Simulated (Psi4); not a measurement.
Here is a job for Psi4.
```
memory 2 GB

molecule {
1 1
  Cl    2.21538854   -0.59179109   -0.07399577
  C     0.57568193   -0.22849919   -0.01985174
  C    -0.53414813   -0.96643647    0.00858587
  C    -1.84875217   -0.83707027    0.05064389
  C    -2.23708185    0.51831555    0.07405887
  C    -1.23808198    1.47570333    0.05090725
  C     0.08872126    1.12867509    0.00665267
  H    -2.57663542   -1.63314657    0.06669040
  H    -3.29046697    0.75255226    0.10884933
  H    -1.50747463    2.52443241    0.06805584
  H     0.87493754    1.87248232   -0.01164834
}

set basis def2-svp

energy('m06-2x')
print_variables()
```

Problem. Give the number of basis functions at the level M06-2X/def2-SVP (Psi4).

Solution. 122

Problem. Estimate the total energy that M06-2X/def2-SVP returns for this input.

Solution. -690.397587 Ha

Problem. Predict the nuclear repulsion energy from M06-2X/def2-SVP.

Solution. 305.9451 Eh

Problem. Roughly what does it cost on one core?

Solution. around 60 core-seconds (rough).
